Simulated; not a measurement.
Problem. Name a neutral molecule of B, C, O, Si and H with HOMO energy (PBE/def2-TZVPP) between -6.70 and -6.40 eV and size of the dipole moment (B3LYP/def2-TZVPP) between 1.15 and 1.45 D (PBE0-D4/def2-TZVP geometry).

Solution. `B[SiH2]OC[SiH3]` (-6.44 eV, 1.23 D); `[SiH3]B1CO1` (-6.69 eV, 1.17 D); `BC(C)O[SiH3]` (-6.61 eV, 1.30 D); `B1C[SiH2][SiH2]O1` (-6.58 eV, 1.22 D). Other molecules can fit too; these were computed, each in one conformer that needn't be the lowest.

B3LYP here is the variant with VWN-RPA as its local correlation; programs differ in this.

Wall-clock times of runs on species here: PBE0-D4/def2-TZVP vibrational analysis (2 runs), 97 s to 4 min each. They ran on 2 to 4 threads of Arm Neoverse V2 (where recorded). Some shared hosts; development build.
